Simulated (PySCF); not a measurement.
One formula, C5H8F2O, several structures.

PySCF, CAM-B3LYP/def2-SVPD, density fitting, gas phase; each molecule at its own GFN2-xTB geometry, one conformer. Singlet excitations by full TDDFT with frozen cores and triplets by Tamm–Dancoff TDDFT. 

Torsions of the conformers computed, which needn't be the lowest (atom-mapped SMILES):
- `[F:1][CH2:2][O:3][C@@H:4]1[CH2:5][CH2:6][C@H:7]1[F:8]`: F1–C2–O3–C4 72°, C2–O3–C4–C5 -178°
- `[CH3:1][O:2][CH2:3]/[CH:4]=[CH:5]\[CH:6]([F:7])[F:8]`: C1–O2–C3–C4 -178°, O2–C3–C4–C5 -164°, C4–C5–C6–F7 -55°
- `[CH2:1]=[CH:2][C@H:3]([O:4][CH3:5])[CH:6]([F:7])[F:8]`: C1–C2–C3–O4 0°, C2–C3–O4–C5 160°, C2–C3–C6–F7 -163°
- `[CH2:1]=[CH:2][C@H:3]([CH2:4][F:5])[O:6][CH2:7][F:8]`: C1–C2–C3–C4 -100°, C2–C3–C4–F5 66°, C2–C3–O6–C7 -155°, C3–O6–C7–F8 -75°
- `[CH3:1][CH2:2][C@@:3]([CH3:4])([F:5])[C:6](=[O:7])[F:8]`: C1–C2–C3–C4 180°, C2–C3–C6–O7 67°

The conformers of `C[C@@]1(F)CC[C@H](F)O1` aren't listed.

Reference: `FCO[C@@H]1CC[C@H]1F`, with HOMO energy -9.67 eV, LUMO energy 1.39 eV, lowest singlet excitation 8.04 eV, lowest triplet excitation 7.78 eV and mean polarisability 63.3 au.

Changes against it:

| molecule | Δ electronic energy (kcal/mol) | Δ HOMO energy (eV) | Δ LUMO energy (eV) | Δ lowest singlet excitation (eV) | Δ lowest triplet excitation (eV) | Δ mean polarisability (au) |
| --- | --- | --- | --- | --- | --- | --- |
| C=C[C@H](CF)OCF | +5.7 | +0.31 | -0.44 | -0.61 | -3.29 | +4.5 |
| C[C@@]1(F)CC[C@H](F)O1 | -34.1 | -1.14 | -0.26 | +0.97 | +1.05 | -1.1 |
| CC[C@@](C)(F)C(=O)F | -31.4 | -0.96 | -1.08 | -2.06 | -2.38 | +0.4 |

Rows whose labels were lost:

| row | Δ electronic energy (kcal/mol) | Δ HOMO energy (eV) | Δ LUMO energy (eV) | Δ lowest singlet excitation (eV) | Δ lowest triplet excitation (eV) | Δ mean polarisability (au) |
| --- | --- | --- | --- | --- | --- | --- |
| P | +5.1 | +0.50 | -0.26 | -0.68 | -3.26 | +4.2 |
| Q | +6.4 | +0.59 | -0.87 | -1.38 | -3.56 | +5.4 |

Question: Which row belongs to which of `COC/C=C\C(F)F` and `C=C[C@H](OC)C(F)F`?

Answer: P = `C=C[C@H](OC)C(F)F` and Q = `COC/C=C\C(F)F`. P and Q are told apart most clearly by the lowest singlet excitation (-0.68 against -1.38 eV); P comes close to the labelled row of `C=C[C@H](CF)OCF` in every column.

Question: Which row has the smallest HOMO–LUMO gap and which the largest, and does the HOMO or the LUMO shift more there?

Answer: Smallest, counted from the reference: Q, -1.46 eV (HOMO +0.59, LUMO -0.87), the larger shift being that of the LUMO. Largest: `C[C@@]1(F)CC[C@H](F)O1`, +0.88 eV (HOMO -1.14, LUMO -0.26), the larger shift being that of the HOMO.

Run times: 6 timed runs behind this (TDDFT CAM-B3LYP/def2-SVPD; inputs of 16 atoms) took 26 s to 2.6 min of wall time each (median 83 s), on one thread of various AMD EPYC, Arm Neoverse and Intel Xeon processors (where recorded). Some hosts were shared with other jobs.
